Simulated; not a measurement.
Program: an electronic-structure code.

The input (input.yaml):

```yaml
crystal:
  lattice:
    - [7.398, 0.0, 0.0]
    - [-3.699, 6.406856, 0.0]
    - [0.0, 0.0, 11.0]
  atoms:
    - { symbol: C, position: [-0.00116081, 0.00499848, 0.08161043] }
    - { symbol: C, position: [0.21796927, 0.11161236, 0.08916288] }
    - { symbol: C, position: [-0.00108595, 0.33914878, 0.08229595] }
    - { symbol: C, position: [0.21813348, 0.45146374, 0.08990571] }
    - { symbol: C, position: [-0.00114387, 0.67203543, 0.08309975] }
    - { symbol: C, position: [0.21924849, 0.78213653, 0.08375702] }
    - { symbol: C, position: [0.33071732, 0.00442097, 0.08706825] }
    - { symbol: C, position: [0.55514391, 0.11681608, 0.087443] }
    - { symbol: C, position: [0.32411169, 0.33431995, 0.11494528] }
    - { symbol: C, position: [0.56184355, 0.45390616, 0.11494438] }
    - { symbol: C, position: [0.33082018, 0.67146655, 0.08746088] }
    - { symbol: C, position: [0.55525299, 0.78386986, 0.08710559] }
    - { symbol: C, position: [0.66672264, 0.00615368, 0.08377982] }
    - { symbol: C, position: [0.88713446, 0.11625824, 0.08310038] }
    - { symbol: C, position: [0.66784948, 0.33681574, 0.08992777] }
    - { symbol: C, position: [0.88708176, 0.44912819, 0.08230621] }
    - { symbol: C, position: [0.66799, 0.67664027, 0.08923029] }
    - { symbol: C, position: [0.88714106, 0.78326546, 0.08163113] }
    - { symbol: C, position: [0.44296776, 0.39400982, 0.23667998], spin: 0.26 }
magnetization:
  spin_polarized: true
basis:
  ecutwfc: 500.0
kpoints:
  mp_grid: { grid: [2, 2, 1] }
hamiltonian:
  xc: r2scan
scf:
  occupations: { method: gaussian, width: 0.05 }
  lower_state_search: "off"
  max_iter: 77
neb:
  images: 7
  f_tol: 0.03
  initial_path: idpp
  max_iterations: 8
  final_atoms:
    - { symbol: C, position: [0.00132333, 0.0099736, 0.08923029] }
    - { symbol: C, position: [0.22047439, 0.11659879, 0.08163113] }
    - { symbol: C, position: [5.597e-05, 0.33948701, 0.08377982] }
    - { symbol: C, position: [0.22046779, 0.44959157, 0.08310038] }
    - { symbol: C, position: [0.00118281, 0.67014907, 0.08992777] }
    - { symbol: C, position: [0.22041509, 0.78246152, 0.08230621] }
    - { symbol: C, position: [0.33218946, 0.00536876, 0.08309975] }
    - { symbol: C, position: [0.55258182, 0.11546986, 0.08375702] }
    - { symbol: C, position: [0.33217252, 0.33833181, 0.08161043] }
    - { symbol: C, position: [0.5513026, 0.44494569, 0.08916288] }
    - { symbol: C, position: [0.33224738, 0.67248211, 0.08229595] }
    - { symbol: C, position: [0.55146681, 0.78479707, 0.08990571] }
    - { symbol: C, position: [0.66415351, 0.00479988, 0.08746088] }
    - { symbol: C, position: [0.88858632, 0.11720319, 0.08710559] }
    - { symbol: C, position: [0.66405065, 0.3377543, 0.08706825] }
    - { symbol: C, position: [0.88847724, 0.45014941, 0.087443] }
    - { symbol: C, position: [0.65744502, 0.66765328, 0.11494528] }
    - { symbol: C, position: [0.89517688, 0.78723949, 0.11494438] }
    - { symbol: C, position: [0.77630109, 0.72734315, 0.23667998] }
  order_check: false
  n_images: 5
```

Launched with:

```bash
$ dft run input.yaml --threads 4 --pin off --max-ram 10240MiB --backend cpu --events-out ev --progress --plain --runs-dir out
```

Problem. What happens when this is run?

Solution. The input was rejected before any iteration.

```
Error: YAML parse error: error: line 64 column 3: unknown field `n_images`, expected one of images, spring, climbing, order_check, relax_end_points, f_tol, exx_force_gate, max_iterations, max_displacement, density_extrapolation, optimiser, initial_path, freeze_fraction, magnetization_jump, magnetization_bend, levels_near_fermi, parallel_images, constraints, final_atoms
  --> <input>:64:3
   |
62 |     - { symbol: C, position: [0.77630109, 0.72734315, 0.23667998] }
63 |   order_check: false
64 |   n_images: 5
   |   ^ unknown field `n_images`, expected one of images, spring, climbing, order_check, relax_end_points, f_tol, exx_force_gate, max_iterations, max_displacement, density_extrapolation, optimiser, initial_path, freeze_fraction, magnetization_jump, magnetization_bend, levels_near_fermi, parallel_images, constraints, final_atoms
65 | checkpoint: { write: ck, compress: false, write_wavefunctions: fals…
```

Timing: the r2SCAN path search behind this (19 atoms in its input) lasted 0.02 s of wall time on 4 threads of AMD EPYC 9R45 (Zen 5). The host was shared, and the program was a development build.
